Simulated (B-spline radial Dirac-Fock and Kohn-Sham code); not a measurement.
**X-ray lines that fill the L3 vacancy in Th⁺**

System: the Th⁺ ion, configuration [Rn] 6d1 7s2.

The computed values come from a radial finite-basis atomic code: independent-particle radiative and Coulomb Auger rates from relativistic LDA hole-state orbitals, with Dirac-Fock energies.

```
 line  multipole  energy (eV)  rate (s⁻¹)  share (%)
L3-M1         E1      11108.6    2.16e+14       4.41
L3-M2         E2      11462.3    2.74e+12     0.0559
L3-M3         E2      12246.4    2.48e+12     0.0507
L3-M4         E1      12807.1    3.78e+14       7.72
L3-M5         E1      12965.7    3.32e+15       67.8
L3-N1         E1      14963.8    5.52e+13       1.13
L3-N4         E1      15581.2    7.43e+13       1.52
L3-N5         E1      15618.9    6.80e+14       13.9
L3-N7         E2      15964.6    4.96e+12      0.101
L3-O1         E1      16001.8    1.39e+13      0.283
L3-O4         E1      16205.9    1.38e+13      0.281
L3-O5         E1      16212.7    1.26e+14       2.58
L3-P1         E1      16255.4    2.98e+12     0.0608
L3-P5         E1      16305.1    1.50e+12     0.0305
```

The listed lines hold 99.9 % of the radiative rate. The radiative width is 3.23 eV in the length form and 3.27 eV in the velocity form; the two differ because the transition energies are not eigenvalue differences of the potential that gave the orbitals.
